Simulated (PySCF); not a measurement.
The same groups moved round the core (trisilane methoxy+trifluoromethyl). Gas-phase values, no solvent. One relaxed conformer stands for each flexible species; it need not be the lowest. Strings in code marks are SMILES.

Method: B3LYP-D3(BJ)/def2-TZVP // B3LYP-D3(BJ)/def2-SVP (PySCF). All candidates: neutral, multiplicity 1. B3LYP has the VWN-RPA correlation part, as in Gaussian. 

- HOMO–LUMO gap = 7.20 eV
- LUMO = -0.75 eV
- HOMO = -7.95 eV

Problem. Which member has these values?
A) `CO[SiH2][SiH2][SiH2]C(F)(F)F`
B) `CO[Si@@H]([SiH2][SiH3])C(F)(F)F` (C–O–Si–Si torsion -180°, O–Si–Si–Si torsion 65°)
C) `CO[SiH2][Si@@H]([SiH3])C(F)(F)F` (C–O–Si–Si torsion -177°, O–Si–Si–Si torsion 25°)
D) `CO[Si@@H]([SiH3])[SiH2]C(F)(F)F` (C–O–Si–Si torsion 63°, Si–Si–Si–C torsion -44°)

Solution. B, `CO[Si@@H]([SiH2][SiH3])C(F)(F)F` (C–O–Si–Si torsion -180°, O–Si–Si–Si torsion 65°). The others give `CO[SiH2][Si@@H]([SiH3])C(F)(F)F` (C–O–Si–Si torsion -177°, O–Si–Si–Si torsion 25°): 6.87 eV, -1.08 eV, -7.95 eV; `CO[Si@@H]([SiH3])[SiH2]C(F)(F)F` (C–O–Si–Si torsion 63°, Si–Si–Si–C torsion -44°): 6.31 eV, -1.21 eV, -7.52 eV; `CO[SiH2][SiH2][SiH2]C(F)(F)F`: 6.80 eV, -0.83 eV, -7.64 eV
